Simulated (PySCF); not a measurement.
# Quadrupole couplings in AuCl3(PMe2H) (SMILES C[PH](C)->[Au]([Cl])([Cl])[Cl])

Cartesian coordinates in Å; atom numbers follow the order of the lines, from 1:
```xyz
14

Au    0.606    1.930    0.045
Cl    2.894    1.696    0.223
Cl    0.725    4.241    0.063
Cl   -1.719    1.909   -0.124
P     0.409   -0.369    0.021
C    -0.527   -0.984    1.443
C    -0.367   -0.976   -1.497
H     1.679   -0.983    0.089
H    -0.019   -0.673    2.367
H    -0.609   -2.080    1.412
H    -1.520   -0.515    1.407
H    -1.359   -0.507   -1.566
H     0.238   -0.662   -2.359
H    -0.452   -2.072   -1.480
```

Method: field gradients with picture change at PBE0/pcSseg-1 (x2c-TZVPall-2c with s functions decontracted on Au, pcSseg-1 with s functions decontracted on Cl, pcSseg-1 with s functions decontracted on P), spin–orbit X2C-1e with SNSO screening, isolated molecule, finite nuclei, structure from PBE0-D3(BJ)/def2-SVP; PySCF integrals, density fitting.

Quadrupole moments (barn): 197Au 0.547, 35Cl -0.08165. Density functionals give field gradients at transition metals only roughly, most of all for d10 centres.

(1) Give Vzz, the asymmetry η and eQq/h.

(2) Where would the pure NQR of 197Au at Au1 lie?

(3) What do the heavy atoms' gradients become without picture change?

Answers

(1) 
```csv
nucleus,atoms,Vzz (au),η,eQq/h (MHz)
197Au,Au1,-2.207,0.85,-283.7
35Cl,Cl2/Cl4,3.350,0.08,-64.3
35Cl,Cl3,3.179,0.15,-61.0
```

(2) I = 3/2: ν = ½|eQq/h|(1 + η²/3)^½ = 158 MHz, an estimate for the free molecule; solids mostly lie some per cent lower.

(3) 
```
atoms  with picture change  without
  Au1               -2.207    4.040
```

Vzz in au. Without picture change the untransformed operator acts on decoupled orbitals, whose amplitude near the nucleus is too large.

Timing: the PySCF run behind this (14 atoms in its input) took 30 min of wall time on one thread of Arm Neoverse N1, with a peak memory of 2.4 GiB. The host was shared with other jobs.
